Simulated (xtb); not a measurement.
xtb input (GFN2-xTB):

```bash
xtb mol.xyz --gfn 2 --sp --chrg 1 --uhf 0
```
mol.xyz:
```
3

Al     0.00000000     0.00000000     0.00000000
F     -0.00000000    -0.00000000    -1.59181975
F      0.00000000     0.00000000     1.59181975
```

End of the output:

```
         :::::::::::::::::::::::::::::::::::::::::::::::::::::
         ::                     SUMMARY                     ::
         :::::::::::::::::::::::::::::::::::::::::::::::::::::
         :: total energy             -10.122040982407 Eh    ::
         :: gradient norm              0.019074149694 Eh/a0 ::
         :: HOMO-LUMO gap              3.836062401767 eV    ::
         ::.................................................::
         :: SCC energy               -10.163737140698 Eh    ::
         :: -> isotropic ES            0.213762739512 Eh    ::
         :: -> anisotropic ES         -0.000955100761 Eh    ::
         :: -> anisotropic XC         -0.011744579162 Eh    ::
         :: -> dispersion             -0.000639971171 Eh    ::
         :: repulsion energy           0.041696158291 Eh    ::
         :: add. restraining           0.000000000000 Eh    ::
         :: total charge               1.000000000000 e     ::
         :::::::::::::::::::::::::::::::::::::::::::::::::::::

           -------------------------------------------------
          |                Property Printout                |
           -------------------------------------------------

    * Orbital Energies and Occupations

         #    Occupation            Energy/Eh            Energy/eV
      -------------------------------------------------------------
         1        2.0000           -1.1688320             -31.8055
         2        2.0000           -1.1250712             -30.6147
         3        2.0000           -0.8827977             -24.0221
         4        2.0000           -0.8554812             -23.2788
         5        2.0000           -0.8554812             -23.2788
         6        2.0000           -0.8416282             -22.9019
         7        2.0000           -0.8407660             -22.8784
         8        2.0000           -0.8407660             -22.8784 (HOMO)
         9                         -0.6997933             -19.0423 (LUMO)
        10                         -0.4902858             -13.3414
        11                         -0.4902858             -13.3414
        12                         -0.4729339             -12.8692
        13                         -0.4729339             -12.8692
Note: The following floating-point exceptions are signalling: IEEE_DENORMAL
normal termination of xtb
        14                         -0.3184601              -8.6657
        15                         -0.3184601              -8.6657
        16                          0.1803727               4.9082
        17                          0.9785655              26.6281
      -------------------------------------------------------------
                  HL-Gap            0.1409727 Eh            3.8361 eV
             Fermi-level           -0.7702796 Eh          -20.9604 eV

     #   Z          covCN         q      C6AA      α(0)
     1  13 Al       1.345     0.912   217.330    37.195
     2   9 F        0.672     0.044     9.014     3.544
     3   9 F        0.672     0.044     9.014     3.544

 Mol. C6AA /au·bohr⁶  :        391.483878
 Mol. C8AA /au·bohr⁸  :      27038.560585
 Mol. α(0) /au        :         44.283679

Wiberg/Mayer (AO) data.
largest (>0.10) Wiberg bond orders for each atom

 ---------------------------------------------------------------------------
     #   Z sym  total        # sym  WBO       # sym  WBO       # sym  WBO
 ---------------------------------------------------------------------------
     1  13 Al   3.217 --     3 F    1.609     2 F    1.609
     2   9 F    1.734 --     1 Al   1.609     3 F    0.125
     3   9 F    1.734 --     1 Al   1.609     2 F    0.125
 ---------------------------------------------------------------------------

Topologies differ in total number of bonds
Writing topology from bond orders to xtbtopo.mol

molecular dipole:
                 x           y           z       tot (Debye)
 q only:        0.000       0.000       0.000
   full:        0.000      -0.000       0.000       0.000
molecular quadrupole (traceless):
                xx          xy          yy          xz          yz          zz
 q only:       -0.398       0.000      -0.398       0.000       0.000       0.796
  q+dip:       -0.345       0.000      -0.345       0.000       0.000       0.690
   full:        2.606      -0.000       2.606       0.000      -0.000      -5.211

           -------------------------------------------------
          | TOTAL ENERGY              -10.122040982407 Eh   |
          | GRADIENT NORM               0.019074149694 Eh/α |
          | HOMO-LUMO GAP               3.836062401767 eV   |
           -------------------------------------------------

------------------------------------------------------------------------
------------------------------------------------------------------------
 total:
 SCF:
```
